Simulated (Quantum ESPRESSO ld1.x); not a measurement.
The numbers below are computed, except where a source is named.
The fermium ion Fm70+, 30 electrons, occupied as [Ar] 3d10 4s2. Code: ld1.x of Quantum ESPRESSO 7.5. Model: Dirac Kohn-Sham, PBEsol, spin-unpolarised, spherical densities, point nucleus.

Normalised radial functions P(r) = r R(r) (large component), r in bohr:

```
   r/bohr * 2p1/2, o 3p3/2, + 3d5/2 (the largest magnitude, 4.56, reaches the edge; | marks zero, & curves that meet)
0.0007136                             &*
0.0007982                             & *
   0.0009                             & *
 0.001015                             & *
 0.001135                             & *
  0.00128                             & *
 0.001431                             &  *
 0.001614                             &  *
 0.001805                             &  *
 0.002035                             &  *
 0.002295                             &   *
 0.002567                             +o  *
 0.002894                             +o   *
 0.003237                             +o   *
 0.003649                             +o    *
 0.004115                             +o     *
 0.004602                             +o     *
 0.005189                             + o     *
 0.005804                             + o      *
 0.006544                             + o       *
 0.007379                             +  o       *
 0.008253                             +  o         *
 0.009305                             +   o         *
  0.01041                             +    o          *
  0.01174                             +    o           *
  0.01313                             |+    o            *
   0.0148                             |+     o            *
  0.01669                             |+      o             *
  0.01866                             |+       o              *
  0.02104                             | +       o              *
  0.02354                             | +       o               *
  0.02654                             |  +       o               *
  0.02992                             |   +      o               *
  0.03347                             |    +    o                *
  0.03773                             |     +   o               *
  0.04221                             |       &                *
  0.04759                             |     o  +             *
  0.05323                             |   o      +        *
  0.06001                             o            +   *
  0.06767                          o  |             &
  0.07569                      o      |           *   +
  0.08534                  o          |        *       +
  0.09545               o             |     *          +
   0.1076             o               |   *            +
   0.1213            o                |  *             +
   0.1357            o                | *             +
    0.153             o               |*            +
   0.1712               o             *           +
    0.193                  o          *        +
   0.2176                     o       *      +
   0.2434                       o     *    +
   0.2744                         o   *  +
   0.3069                           o * +
   0.3461                            o*+
   0.3871                             &
   0.4364                             &
   0.4921                             &
   0.5504                             &
   0.6205                             &
   0.6941                             &
   0.7826                             &
```

2p1/2: eigenvalue -31288 eV, 0 radial nodes, <r> = 0.0394 bohr, 90 % of the charge inside 0.0675 bohr. 3p3/2: eigenvalue -9718.2 eV, 1 radial node at r = 0.0608 bohr, <r> = 0.137 bohr, 90 % of the charge inside 0.205 bohr. 3d5/2: eigenvalue -8870.8 eV, 0 radial nodes, <r> = 0.123 bohr, 90 % of the charge inside 0.188 bohr.

The run behind this took 0.6 s on one thread (processor not recorded).
